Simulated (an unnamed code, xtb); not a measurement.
# Relaxing a trial structure of C2H6F2Sn

The starting geometry of this gas-phase singlet has its atoms placed at random.

```xyz
11

C     0.6356   -0.6739    0.3413
C     0.6345    2.1843   -1.4212
F    -0.4476   -1.6943   -0.1563
F     1.6370   -1.2130    1.6178
Sn   -0.8102    0.8072   -0.8366
H     1.0314   -0.0737   -1.6890
H    -0.2665   -2.0724    0.4697
H     0.2503   -0.8030    1.2367
H    -2.5376    0.4482   -0.8034
H    -0.5403    0.3714    1.3636
H     1.4575   -0.2697    0.7939
```

**Question.** One run relaxed it with r2SCAN-D4/def2-SVP. What is a likely outcome?

**Answer.** It falls apart into C2H5FSn + FH. Distances that change by over a tenth: C1–F3 (1.57 → 3.17 Å), C1–H8 (0.98 → 1.10 Å), F3–H7 (0.75 → 0.94 Å). Contacts that close: C1–H10 (1.88 → 1.10 Å), C2–F4 (4.67 → 1.37 Å), C2–H6 (2.31 → 1.10 Å).

The energy falls by 21.31 eV over 67 steps:

```csv
step,E − E(last) (eV)
1,21.314
8,5.814
16,2.534
23,1.418
30,1.335
38,0.957
45,0.839
52,0.046
60,0.002
67,0.000
```

Final geometry (Å):

```xyz
11

C    -0.4557    0.1795    1.7364
C     0.7403   -0.0948   -1.6932
F     0.7289   -2.4813    0.4826
F     1.6457   -1.1121   -1.5457
Sn   -0.7802    0.2871   -0.3909
H     0.6303    0.1246   -2.7672
H     1.2216   -2.1357   -0.2332
H    -1.4108    0.0088    2.2510
H    -1.4838    1.7717   -0.9136
H    -0.0146    1.1274    2.0762
H     0.2224   -0.6639    1.9143
```

From the same start GFN2-xTB ends elsewhere, in pieces: C2H5FSn + FH.

From so rough a start the end depends on the optimiser's path, so another program may land elsewhere. No frequencies were run, so the end isn't proven a minimum. Atoms past krypton carry core potentials, without spin–orbit terms. Run with the unnamed code, 100 s on 2 threads of Intel(R) Xeon(R) 6975P-C (Granite Rapids), on a shared host.
